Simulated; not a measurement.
Po II, configuration [Xe] 4f14 5d9.5 6p5.5 (fractional occupations, a model configuration).

Calculated with a radial shooting solver on a logarithmic mesh with Libxc functionals: Dirac Kohn-Sham, PBE, spin-unpolarised, spherical densities, point nucleus; open shells fill j = l - 1/2 first.

Energy parts (Ry):
total: -44492.0010
kinetic: 52297.5118
electron-nucleus: -112940.6152
Hartree: 16964.1599
exchange-correlation: -813.0575

Orbitals (lengths in bohr, moments of r in powers of bohr; r(90%) holds 90 % of the orbital's charge):
orbital  occ.  eigenvalue (Ry)       <r^4>  r(90%)
1s1/2       2        -6844.894   3.131e-07  0.0285
2s1/2       2        -1235.103  0.00004441   0.102
2p1/2       2        -1187.035  0.00002605  0.0887
2p3/2       4        -1006.447  0.00004326   0.101
3s1/2       2        -300.5462    0.001597   0.248
3p1/2       2        -278.8521    0.001378   0.239
3p3/2       4        -238.2765    0.002000   0.263
3d3/2       4        -202.9480    0.001301   0.237
3d5/2       6        -194.3830    0.001452   0.243
4s1/2       2        -70.73665     0.03440   0.530
4p1/2       2        -61.26762     0.03603   0.538
4p3/2       4        -51.20066     0.05123   0.587
4d3/2       4        -35.85634     0.05784   0.607
4d5/2       6        -33.97844     0.06412   0.623
4f5/2       6        -14.02371     0.08890   0.672
4f7/2       8        -13.58419     0.09390   0.681
5s1/2       2        -13.66976      0.7643    1.15
5p1/2       2        -10.33281      0.9988    1.23
5p3/2       4         -8.32477       1.468    1.35
5d3/2       4         -3.59891       3.509    1.68
5d5/2     5.5         -3.33724       4.010    1.74
6p1/2       2         -1.27157       55.25    3.36
6p3/2     3.5         -1.03499       87.21    3.77

The highest occupied level is 6p3/2 at -14.082 eV. Summed over all electrons, <r^2> = 67.00 bohr^2, which gives a Langevin (diamagnetic) susceptibility term of -53.1 x 10^-6 cm^3/mol.

Run time: the run behind this took 0.24 s on one thread (processor not recorded).
